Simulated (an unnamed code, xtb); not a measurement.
PBE-D3(BJ) against CCSD(T) for SiH2F, multiplicity 2. Each level is taken at its own relaxed geometries (xtb for GFN1-xTB, GFN2-xTB; the unnamed code for the rest; where no basis is named, def2-TZVP; correlated levels with the program's default frozen cores; DFT functionals carry a dispersion term only where D3 is named).

The structure compared is the lowest at CCSD(T) among those that both levels reach and that pass the checks made (modes over 15 cm⁻¹, clear bonding, no singlet with degenerate open orbitals and, where defined, T1 under 0.022 for singlets or 0.03 for open shells and <S²> within 0.1 of the pure value). Its geometry at CCSD(T):

```xyz
4

Si    -0.0234    -0.3846    -0.0407
F     -0.6844     0.2246     1.2887
H     -0.7137     0.2074    -1.2132
H      1.4215    -0.0474    -0.0349
```
Charge 0, spin multiplicity 2.

```csv
quantity,GFN1-xTB,GFN2-xTB,HF,LDA/6-31G*,PBE-D3(BJ),B3LYP (VWN5)-D3(BJ),MP2,CCSD(T),PBE-D3(BJ) − CCSD(T)
C2v saddle (trigonal planar; mode on H atoms) above the Cs minimum (kcal/mol),-,6.0,18.9,11.6,12.0,13.7,15.6,14.5,-2.5
mean F–Si bond (Å),1.600,1.621,1.580,1.613,1.624,1.611,1.607,1.605,+0.019
mean Si–H bond (Å),1.466,1.448,1.475,1.511,1.501,1.488,1.479,1.484,+0.018
highest mode (cm⁻¹),2087,2385,2322,2144,2146,2205,2298,2254,-108
harmonic zero-point energy (kcal/mol),10.11,10.62,11.75,10.67,10.58,10.95,11.37,11.18,-0.60
```

A dash: that level gave no like point that passes the checks.

Energy differences are electronic, without zero-point terms. The ab initio and DFT runs are unrestricted. Only some starts were tried; other isomers or loose complexes may lie lower. Modes are matched by rank, not by symmetry. 

CCSD(T) is a level with limits of its own, so these are differences from it and not errors. Differences are taken before rounding.
Like structures have the same bonds, angles within 12° and torsions within 30°; open shells and d-metal species must also agree within 0.045 Å and 12 % in the top mode, and such a diatomic may not be both longer by over 0.015 Å and stiffer by over 3 % at one level, to screen out the grossest mismatches of electronic state.
GFN1-xTB, GFN2-xTB: This xTB method has no spin polarisation; the multiplicity only sets the occupations.
Bonds are judged by distance (1.2 times the sum of covalent radii, 1.32 for bridging hydrogen, 1.5 where pieces are held stiffly; atoms across a flat four-ring of two O, N, S or halogen bridges, and doubly bridged s-block atoms, are not joined).
